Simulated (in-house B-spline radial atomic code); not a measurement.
Successive ionisation energies of francium; each step leads to the configuration of the next row (after the last: [Ar] 3d3/2(2)). Dirac energy differences include first-order Breit, QED and recoil terms. NIST's values go from ground level to ground level; the uncertainty of those that are theory runs from under 0.1 % in few-electron ions to several per cent in heavy many-electron ones. Computed with an all-electron radial atomic-structure program (B-spline basis): Dirac-Hartree-Fock, jj configuration that fills j = l - 1/2 first, finite nuclei.

A number in brackets counts the electrons of a j subshell.

```csv
ion,configuration,ionisation energy (eV),tabulated value (eV),computed minus tabulated (eV),highest orbital,largest mean radius (bohr)
Fr52+,[Ar] 3d10 4s2 4p1/2(2) 4p3/2(3),3117.9,3115,3,4p3/2,0.33451
Fr53+,[Ar] 3d10 4s2 4p1/2(2) 4p3/2(2),3187.3,3190,-3,4p3/2,0.33301
Fr54+,[Ar] 3d10 4s2 4p1/2(2) 4p3/2(1),3257.2,3257,0,4p3/2,0.33153
Fr55+,[Ar] 3d10 4s2 4p1/2(2),3556.0,3556,0,4p1/2,0.3127
Fr56+,[Ar] 3d10 4s2 4p1/2(1),3634.6,3635,0,4p1/2,0.31157
Fr57+,[Ar] 3d10 4s2,3827.9,3828,0,4s1/2,0.31046
Fr58+,[Ar] 3d10 4s1,?,?,?,?,?
Fr59+,[Ar] 3d10,6365.2,6365,0,3d5/2,0.16274
Fr60+,[Ar] 3d3/2(4) 3d5/2(5),6523.3,6516,7,3d5/2,0.16198
Fr61+,[Ar] 3d3/2(4) 3d5/2(4),6683.0,6678,5,3d5/2,0.16122
Fr62+,[Ar] 3d3/2(4) 3d5/2(3),6844.2,6849,-5,3d5/2,0.16047
Fr63+,[Ar] 3d3/2(4) 3d5/2(2),7007.0,7013,-6,3d5/2,0.15972
Fr64+,[Ar] 3d3/2(4) 3d5/2(1),?,?,?,?,?
Fr65+,[Ar] 3d3/2(4),?,?,?,?,?
Fr66+,[Ar] 3d3/2(3),7673.6,7670,4,3d3/2,0.15743
```

**Question.** Fill in the row of Fr58+.

**Answer.** ionisation energy (eV): 3906.0; tabulated value (eV): 3907; computed minus tabulated (eV): -1; highest orbital: 4s1/2; largest mean radius (bohr): 0.30911.

**Question.** Fill in the row of Fr64+.

**Answer.** ionisation energy (eV): 7171.3; tabulated value (eV): 7172; computed minus tabulated (eV): -1; highest orbital: 3d5/2; largest mean radius (bohr): 0.15898.

**Question.** Fill in the row of Fr65+.

**Answer.** ionisation energy (eV): 7501.8; tabulated value (eV): 7500; computed minus tabulated (eV): 2; highest orbital: 3d3/2; largest mean radius (bohr): 0.15824.

**Question.** Where is the largest jump?

**Answer.** From Fr58+ to Fr59+, by a factor of 1.63 (3906 to 6365.2 eV); the highest orbital goes from 4s1/2 to 3d5/2.

Run times: 16 timed runs behind this needed 0.19 to 0.94 s of wall time each (median 0.39 s), on one thread (processor not recorded).
